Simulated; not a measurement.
Method: PBE-D3(BJ)/def2-SVP. No frequencies were computed at this level.

Input:
```yaml
crystal:
  periodic: [false, false, false]
  atoms:
    - { symbol: O, position_ang: [3.915939, -0.212295, 0.435772] }
    - { symbol: S, position_ang: [2.731921, -0.360314, -0.40961] }
    - { symbol: C, position_ang: [1.445404, -1.356109, 0.30566] }
    - { symbol: C, position_ang: [0.244656, -0.742137, 0.149887] }
    - { symbol: C, position_ang: [-1.056979, -1.27326, 0.403447] }
    - { symbol: C, position_ang: [-2.144782, -0.478822, 0.272777] }
    - { symbol: C, position_ang: [-2.025753, 0.884583, -0.132673] }
    - { symbol: C, position_ang: [-0.820332, 1.437395, -0.402641] }
    - { symbol: C, position_ang: [0.36658, 0.654423, -0.26541] }
    - { symbol: C, position_ang: [1.65582, 1.054034, -0.411033] }
    - { symbol: H, position_ang: [1.61589, -2.387027, 0.550225] }
    - { symbol: H, position_ang: [-1.142533, -2.303308, 0.714995] }
    - { symbol: H, position_ang: [-3.131988, -0.868039, 0.472968] }
    - { symbol: H, position_ang: [-2.927741, 1.471477, -0.222749] }
    - { symbol: H, position_ang: [-0.725848, 2.46959, -0.704347] }
    - { symbol: H, position_ang: [1.999747, 2.009809, -0.757267] }
basis:
  gaussian: { orbitals: def2-svp }
hamiltonian:
  xc: pbe
  dispersion: d3bj
relax:
  max_steps: 150
```

Output:

```
Functional definition: PBE
1960 factors; their error is unknown
mean field evaluation 1: about -21220.7372 eV, gradient 9.6e1 eV
mean field evaluation 2: about -21075.6210 eV, gradient 2.4e2 eV
mean field evaluation 4: about -21236.0422 eV, gradient 5.7e1 eV
mean field evaluation 8: about -21244.8037 eV, gradient 1.8e0 eV
mean field evaluation 16: about -21244.6932 eV, gradient 2.3e-2 eV
mean field -21244.69319712 eV, -780.7280748238 hartree, gradient 3.6e-5 eV, S^2 0.000000; 0 other end points of the search recorded, 0 dependent functions left out
reference -21244.69323190 eV, -780.7280761020 hartree; 39, 39 occupied and 135, 135 virtual orbitals, 1960 factors
relax step   1: F+E_penalty+E_count = -21245.24258811 eV  Δ(F+E_penalty+E_count) = +0.000e0 eV  max|allowed force component| = 2.745e0 eV/Å  Δτ_max = 0.0000 Å  (36 SCF iters, accepted)
these checks for a lower state are left out or cut short: starts, cluster_reference, orbital_swaps, neighbouring_geometries, increment
1960 factors; their error is unknown
mean field -21244.93837589 eV, -780.7370849776 hartree, gradient 1.5e-5 eV, S^2 0.000000; 0 other end points of the search recorded, 0 dependent functions left out
reference -21244.93841115 eV, -780.7370862732 hartree; 39, 39 occupied and 135, 135 virtual orbitals, 1960 factors
relax step   2: F+E_penalty+E_count = -21245.48397170 eV  Δ(F+E_penalty+E_count) = -2.414e-1 eV  max|allowed force component| = 1.429e0 eV/Å  Δτ_max = 0.0721 Å  (35 SCF iters, accepted)
these checks for a lower state are left out or cut short: starts, cluster_reference, orbital_swaps, neighbouring_geometries, increment
1960 factors; their error is unknown
mean field evaluation 32: about -21244.7753 eV, gradient 9.8e0 eV
mean field -21245.00466638 eV, -780.7395211083 hartree, gradient 1.6e-5 eV, S^2 0.000000; 0 other end points of the search recorded, 0 dependent functions left out
reference -21245.00470256 eV, -780.7395224376 hartree; 39, 39 occupied and 135, 135 virtual orbitals, 1960 factors
relax step   3: F+E_penalty+E_count = -21245.54720909 eV  Δ(F+E_penalty+E_count) = -6.324e-2 eV  max|allowed force component| = 7.225e-1 eV/Å  Δτ_max = 0.1887 Å  (34 SCF iters, accepted)
these checks for a lower state are left out or cut short: starts, cluster_reference, orbital_swaps, neighbouring_geometries, increment
1960 factors; their error is unknown
mean field -21245.02469927 eV, -780.7402573034 hartree, gradient 2.7e-5 eV, S^2 0.000000; 0 other end points of the search recorded, 0 dependent functions left out
reference -21245.02473536 eV, -780.7402586295 hartree; 39, 39 occupied and 135, 135 virtual orbitals, 1960 factors
relax step   4: F+E_penalty+E_count = -21245.56725790 eV  Δ(F+E_penalty+E_count) = -2.005e-2 eV  max|allowed force component| = 4.654e-1 eV/Å  Δτ_max = 0.0269 Å  (35 SCF iters, accepted)
these checks for a lower state are left out or cut short: starts, cluster_reference, orbital_swaps, neighbouring_geometries, increment
1960 factors; their error is unknown
mean field -21245.05073153 eV, -780.7412139712 hartree, gradient 1.3e-5 eV, S^2 0.000000; 0 other end points of the search recorded, 0 dependent functions left out
reference -21245.05076723 eV, -780.7412152832 hartree; 39, 39 occupied and 135, 135 virtual orbitals, 1960 factors
relax step   5: F+E_penalty+E_count = -21245.59287755 eV  Δ(F+E_penalty+E_count) = -2.562e-2 eV  max|allowed force component| = 4.515e-1 eV/Å  Δτ_max = 0.0828 Å  (34 SCF iters, accepted)
these checks for a lower state are left out or cut short: starts, cluster_reference, orbital_swaps, neighbouring_geometries, increment
1960 factors; their error is unknown
mean field -21245.05653595 eV, -780.7414272797 hartree, gradient 2.3e-5 eV, S^2 0.000000; 0 other end points of the search recorded, 0 dependent functions left out
reference -21245.05657151 eV, -780.7414285863 hartree; 39, 39 occupied and 135, 135 virtual orbitals, 1960 factors
relax step   6: F+E_penalty+E_count = -21245.59835941 eV  Δ(F+E_penalty+E_count) = -5.482e-3 eV  max|allowed force component| = 3.036e-1 eV/Å  Δτ_max = 0.0412 Å  (34 SCF iters, accepted)
these checks for a lower state are left out or cut short: starts, cluster_reference, orbital_swaps, neighbouring_geometries, increment
1960 factors; their error is unknown
mean field evaluation 64: about -21245.0588 eV, gradient 2.6e-3 eV
mean field -21245.05882596 eV, -780.7415114358 hartree, gradient 2.3e-5 eV, S^2 0.000000; 0 other end points of the search recorded, 0 dependent functions left out
reference -21245.05886146 eV, -780.7415127407 hartree; 39, 39 occupied and 135, 135 virtual orbitals, 1960 factors
relax step   7: F+E_penalty+E_count = -21245.60044443 eV  Δ(F+E_penalty+E_count) = -2.085e-3 eV  max|allowed force component| = 8.876e-2 eV/Å  Δτ_max = 0.0159 Å  (35 SCF iters, accepted)
these checks for a lower state are left out or cut short: starts, cluster_reference, orbital_swaps, neighbouring_geometries, increment
1960 factors; their error is unknown
mean field -21245.05896067 eV, -780.7415163865 hartree, gradient 2.3e-5 eV, S^2 0.000000; 0 other end points of the search recorded, 0 dependent functions left out
reference -21245.05899617 eV, -780.7415176910 hartree; 39, 39 occupied and 135, 135 virtual orbitals, 1960 factors
relax step   8: F+E_penalty+E_count = -21245.60055688 eV  Δ(F+E_penalty+E_count) = -1.124e-4 eV  max|allowed force component| = 2.598e-2 eV/Å  Δτ_max = 0.0052 Å  (36 SCF iters, accepted)
these checks for a lower state are left out or cut short: starts, cluster_reference, orbital_swaps, neighbouring_geometries, increment
1960 factors; their error is unknown
mean field -21245.05893209 eV, -780.7415153360 hartree, gradient 2.4e-5 eV, S^2 0.000000; 0 other end points of the search recorded, 0 dependent functions left out
reference -21245.05896758 eV, -780.7415166406 hartree; 39, 39 occupied and 135, 135 virtual orbitals, 1960 factors
relax step   9: F+E_penalty+E_count = -21245.60057526 eV  Δ(F+E_penalty+E_count) = -1.838e-5 eV  max|allowed force component| = 2.537e-2 eV/Å  Δτ_max = 0.0046 Å  (36 SCF iters, accepted)
these checks for a lower state are left out or cut short: starts, cluster_reference, orbital_swaps, neighbouring_geometries, increment
1960 factors; their error is unknown
mean field -21245.05897351 eV, -780.7415168583 hartree, gradient 2.3e-5 eV, S^2 0.000000; 0 other end points of the search recorded, 0 dependent functions left out
reference -21245.05900901 eV, -780.7415181629 hartree; 39, 39 occupied and 135, 135 virtual orbitals, 1960 factors
relax step  10: F+E_penalty+E_count = -21245.60059932 eV  Δ(F+E_penalty+E_count) = -2.406e-5 eV  max|allowed force component| = 1.361e-3 eV/Å  Δτ_max = 0.0015 Å  (36 SCF iters, accepted)
1960 factors; their error is unknown
mean field evaluation 96: about -21057.2213 eV, gradient 2.5e2 eV
mean field -21245.05897351 eV, -780.7415168583 hartree, gradient 2.4e-5 eV, S^2 0.000000; 1 other end points of the search recorded, 0 dependent functions left out
reference -21245.05900901 eV, -780.7415181629 hartree; 39, 39 occupied and 135, 135 virtual orbitals, 1960 factors
Total energy: -21245.60063482 eV, -780.7614225442 hartree
Atom 0 at     4.111108    -0.313019     0.154328 Å, force     0.000213     0.000057     0.000257 eV/Å
Atom 1 at     2.675891    -0.321797    -0.296540 Å, force    -0.001182     0.000168     0.000199 eV/Å
Atom 2 at     1.464173    -1.359543     0.371536 Å, force     0.000627    -0.001236    -0.000107 eV/Å
Atom 3 at     0.228546    -0.723576     0.226289 Å, force     0.000703     0.001207    -0.000463 eV/Å
Atom 4 at    -1.076373    -1.282260     0.416384 Å, force     0.000346    -0.000912     0.000472 eV/Å
Atom 5 at    -2.192149    -0.486137     0.246021 Å, force    -0.000340    -0.001080     0.000329 eV/Å
Atom 6 at    -2.072562     0.883648    -0.161316 Å, force    -0.000148     0.001123    -0.000326 eV/Å
Atom 7 at    -0.837409     1.454930    -0.397583 Å, force     0.000508     0.000953    -0.000083 eV/Å
Atom 8 at     0.351356     0.683137    -0.192030 Å, force     0.000482    -0.001361     0.000299 eV/Å
Atom 9 at     1.677992     1.089612    -0.356778 Å, force     0.000813     0.000859    -0.000730 eV/Å
Atom 10 at     1.692114    -2.407394     0.597403 Å, force    -0.000507     0.000714    -0.000019 eV/Å
Atom 11 at    -1.172899    -2.336096     0.716739 Å, force    -0.000198     0.000241    -0.000209 eV/Å
Atom 12 at    -3.194224    -0.907558     0.416932 Å, force    -0.000185     0.000544    -0.000108 eV/Å
Atom 13 at    -2.985471     1.483582    -0.294130 Å, force    -0.000274    -0.000478     0.000196 eV/Å
Atom 14 at    -0.750482     2.502417    -0.722106 Å, force    -0.000244    -0.000281    -0.000053 eV/Å
Atom 15 at     2.080390     2.040055    -0.725150 Å, force    -0.000615    -0.000518     0.000347 eV/Å
Dipole moment:    -0.598831     0.007852    -0.149400 e Å
```

Cost: about 110 core-seconds (a rough figure).
